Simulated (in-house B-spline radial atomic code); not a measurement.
**RPA and G0W0 on B3LYP (VWN-RPA): the darmstadtium ion Ds³⁺**

Configuration [Rn] 5f14 6d5 7s2, highest spin, mean-field start B3LYP (VWN-RPA). Computed with an all-electron radial atomic-structure program (B-spline basis): all electrons, scalar-relativistic (spin-free one-electron X2C), finite nucleus, each spin shell either full or empty, empty states to l = 9 with an (l + 1/2)⁻⁴ tail; G0W0 by contour deformation at full frequency.

The configuration is carried over from the isoelectronic series.

Without the two-electron picture change, the correlation of inner shells comes somewhat too large for so heavy an element.

Command:
```bash
python run_gw.py task.json out
```
Settings (radii: box in bohr, nucleus in fm):
```
Z                        110
electrons                107
configuration            [Rn] 5f14 6d5 7s2
hamiltonian              x2c
method                   b3lyp
lmax                     9
rms_radius               6.05221
spin_polarised           True
box_radius               14.14
intervals                67
ion_configuration        [Rn] 5f14 6d5 7s1
```

Time taken, with all properties: 28 s on 1 thread of Arm Neoverse V1 (shared host).

Energies (hartree):

| term | value |
| --- | --- |
| mean-field total | -44774.12617 |
| Hartree-Fock functional on these orbitals | -44759.98379 |
| direct second order | -11.797 |
| second-order exchange | 2.8808 |
| SOSEX correction | 2.6987 |

(1) What is the RPA correlation energy, and what remains with SOSEX?

Quasi-particle levels (eV):

```
  level  occupied  mean field  Σx - vxc     Σc  QP weight    G0W0
7s down       yes      -36.24     -1.12      ?          ?       ?
  6d up       yes      -41.65     -5.28  -0.42      0.918  -47.35
6d down        no      -35.70      7.38  -3.36      0.894  -31.68
```

G0W0 = mean field + (Σx - vxc) + Σc, with Σc (partial-wave tail included) taken at the quasi-particle energy. Only the outer levels were computed. Levels of low weight are left out.

(2) Where does G0W0 put 7s down?

(3) What does it cost to remove one electron (to [Rn] 5f14 6d5 7s1) by differences of total energies, each species on its own start (correlation terms add to the Hartree-Fock functional)?

## Answers

(1) RPA gives -10.39 hartree (-2.64 eV per electron); RPA + SOSEX gives -7.6915, and the second-order doubles -8.9167 hartree (no singles). RPA lacks exchange-type terms and so overcorrelates at short range.

(2) At -39.97 eV, with Σc = -2.60 eV and a quasi-particle weight of 0.918.

(3) B3LYP (VWN-RPA) 39.94 eV, Hartree-Fock functional 36.98 eV, + RPA 40.12 eV, + RPA + SOSEX 39.14 eV, + second order 40.72 eV.
